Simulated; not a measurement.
GeC₄⁺, 5 atoms. Hardware: 4 threads of Intel Xeon 6975P-C on a shared host.

Correlated methods freeze 13 core orbitals; core or outer-core shells of Ge are correlated, in sets that lack core-valence functions.

(1) How many basis functions does each of these runs have, and roughly what does it cost? r2SCANh-D4/def2-TZVP, charge 1 doublet, energy, from earlier orbitals; r2SCAN-D4/def2-TZVP, charge 1 doublet, energy, from earlier orbitals; HF/STO-3G, charge 1 doublet, energy; CCSD(T)/def2-TZVPP, charge 1 doublet, energy, from earlier orbitals; PBE-D4/def2-TZVP, charge 1 doublet, energy and forces, from earlier orbitals; B3LYP-D4/def2-SVP, charge 1 doublet, relaxation, 10 steps; PBE0-D4/def2-TZVP, charge 1 doublet, energy, from earlier orbitals; PBE-D4/def2-SVP, charge 1 doublet, energy, from earlier orbitals; PBE0-D4/def2-SVP, charge 1 doublet, energy with a search over starts; BHLYP-D4/def2-TZVP, charge 1 doublet, energy, from earlier orbitals; MP2/def2-TZVP, charge 1 doublet, energy, from earlier orbitals; PBE0-D4/def2-SVP, charge 1 doublet, energy, from earlier orbitals.

## Answers

(1) Other jobs shared the machine, so times can vary by a factor of up to 3. A dash marks memory too small to be measured apart from the calling script's.

| run | functions | fitting or Cholesky vectors | wall time | peak host memory (GiB) |
| --- | --- | --- | --- | --- |
| HF/STO-3G, charge 1 doublet, energy | 38 | 453 | 0.35 s | – |
| PBE-D4/def2-SVP, charge 1 doublet, energy, from earlier orbitals | 88 | 983 | 0.65 s | – |
| PBE0-D4/def2-SVP, charge 1 doublet, energy, from earlier orbitals | 88 | 898 | 0.8 s | – |
| PBE-D4/def2-TZVP, charge 1 doublet, energy and forces, from earlier orbitals | 172 | 1078 | 1.3 s | – |
| PBE0-D4/def2-SVP, charge 1 doublet, energy with a search over starts | 88 | 898 | 1.6 s | – |
| PBE0-D4/def2-TZVP, charge 1 doublet, energy, from earlier orbitals | 172 | 1121 | 1.9 s | – |
| MP2/def2-TZVP, charge 1 doublet, energy, from earlier orbitals | 172 | 1117 | 2.2 s | – |
| r2SCAN-D4/def2-TZVP, charge 1 doublet, energy, from earlier orbitals | 172 | 1078 | 2.5 s | – |
| BHLYP-D4/def2-TZVP, charge 1 doublet, energy, from earlier orbitals | 172 | 1344 | 2.5 s | – |
| r2SCANh-D4/def2-TZVP, charge 1 doublet, energy, from earlier orbitals | 172 | 1097 | 3.2 s | – |
| B3LYP-D4/def2-SVP, charge 1 doublet, relaxation, 10 steps | 88 | 1000 | 8 s | – |
| CCSD(T)/def2-TZVPP, charge 1 doublet, energy, from earlier orbitals | 172 | 1117 | 41 s | 4.2 |
